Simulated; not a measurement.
All-electron atom: the indium ion In21+ in [Ar] 3d10 (the NIST ground configuration).

Method: Dirac Kohn-Sham, BLYP, spin-unpolarised, spherical densities, finite nucleus; Fermi nuclear charge, rms radius 4.6156 fm; computed with a radial shooting solver on a logarithmic mesh with Libxc functionals.

Energy parts (hartree):
part                        energy
total                  -5693.09450
kinetic                 5988.95297
electron-nucleus      -13141.19667
Hartree                 1599.60598
exchange-correlation    -140.45679

Orbitals (lengths in bohr, moments of r in powers of bohr; <r^-3> diverges for s and p1/2; r(90%) holds 90 % of the orbital's charge):
orbital  occ.  eigenvalue (hartree)  <1/r>  r(90%)      <r^4>  <r^-3>  small-component weight
1s1/2       2             -1042.403  51.86  0.0533  3.715e-06       -                3.23e-02
2s1/2       2             -174.9896  12.02   0.198  0.0006448       -                6.84e-03
2p1/2       2             -164.8299  12.00   0.177  0.0004162       -                6.86e-03
2p3/2       4             -157.0456  11.21   0.184  0.0004856    4036                6.56e-03
3s1/2       2             -50.15101  4.297   0.504    0.02735       -                2.02e-03
3p1/2       2             -46.05271  4.212   0.500    0.02619       -                1.97e-03
3p3/2       4             -44.59370  4.021   0.514    0.02935   771.3                1.89e-03
3d3/2       4             -37.40611  3.877   0.490    0.02384   122.0                1.78e-03
3d5/2       6             -37.10034  3.828   0.494    0.02468   114.3                1.76e-03
4s1/2       0             -22.55832  1.960    1.03     0.4966       -                7.54e-04
4p1/2       0             -21.01450  1.897    1.06     0.5413       -                7.20e-04
4p3/2       0             -20.61263  1.840    1.08     0.5856   214.8                7.02e-04

The highest occupied level is 3d5/2 at -1009.6 eV. For comparison, the ionisation energy in NIST's Atomic Spectra Database is 1043 eV (theoretical). In exact Kohn-Sham theory the highest level is minus the ionisation energy, but local and semilocal functionals leave it too shallow, through self-interaction and a potential that decays too fast; potentials with the right tail come closer. The density falls to 0.001 e/bohr^3 at r = 1.10 bohr. The electron density at the nucleus is 1.743e+05 e/bohr^3. Summed over all electrons, <r^2> = 2.371 bohr^2, which gives a Langevin (diamagnetic) susceptibility term of -1.88 x 10^-6 cm^3/mol.

Cost: the run behind this took 0.09 s on one thread (processor not recorded).
